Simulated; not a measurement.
`CB(C)CO` + `[OH][Al]([OH])[Cl]` → `CBCO` + `C[O][Al]([OH])[Cl]`  (redistribution)

Gas-phase electronic energies from the program, PBE0-D4/def2-TZVP geometries. CCSD(T)/CBS is the MP2 limit (def2-TZVPP, def2-QZVPP) plus CCSD(T) − MP2 in def2-TZVPP, frozen cores. This one scheme is used for every species. Functionals use def2-TZVPP. B3LYP here is the variant with VWN-RPA as its local correlation; programs differ in this. One conformer a species, not always the lowest.

```json
{"level": "PBE0-D4", "ΔE (kcal/mol)": "26.3"}
{"level": "B3LYP", "ΔE (kcal/mol)": "23.8"}
```

Problem. What does CCSD(T)/CBS give? (An estimate is asked.)

Solution. Computed: +26.8 kcal/mol. The listed levels differ from it by -0.5, -3.0 kcal/mol.

Largest T1 diagnostic among the species: 0.011.

The D4 term adds +0.8 kcal/mol with B3LYP and +0.4 kcal/mol with PBE0; it sums over pairs of atoms, weighted by their polarisabilities, and B3LYP, whose exchange is more repulsive, gets the larger term. In def2-TZVPP, CCSD(T) changes the Hartree–Fock value by +4.9 kcal/mol (the triples alone add +0.5 kcal/mol) and MP2 changes it by +6.5 kcal/mol.

CCSD(T)/CBS has its own doubt, a few kJ/mol and more with outer-core shells, so smaller differences from it don't rank the levels.

Wall-clock times of runs on species here (6 to 14 atoms): PBE0-D4/def2-TZVPP single point (4 runs), 2 to 4.8 s each; PBE0-D4/def2-TZVP vibrational analysis (3 runs), 86 s to 2 min each. They ran on 2 to 4 threads of various Arm Neoverse and Intel Xeon processors (where recorded). Some hosts were shared with other jobs. The program was a development build.
